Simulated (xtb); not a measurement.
CsI, triplet, at the geometry of the source list (GFN-xTB shapes and energies of metal compounds can be far from the true ones) (a higher spin typed on purpose: for a closed-shell molecule this is an excited state).

xtb was given this input:
```
$ xtb mol.xyz --gfn 1 --uhf 2 --json

# file mol.xyz
2

Cs    -1.12140000    -0.79660000    -0.95550000
I      1.12140000     0.79660000     0.95550000
```

Task: Estimate the partial charges in atom order that GFN1-xTB run with xtb 6.7.1 returns for this input.

Result: Cs1 -0.09, I2 0.09

Task: Estimate the total energy that GFN1-xTB returns for this input.

Result: -4.1237 Eh
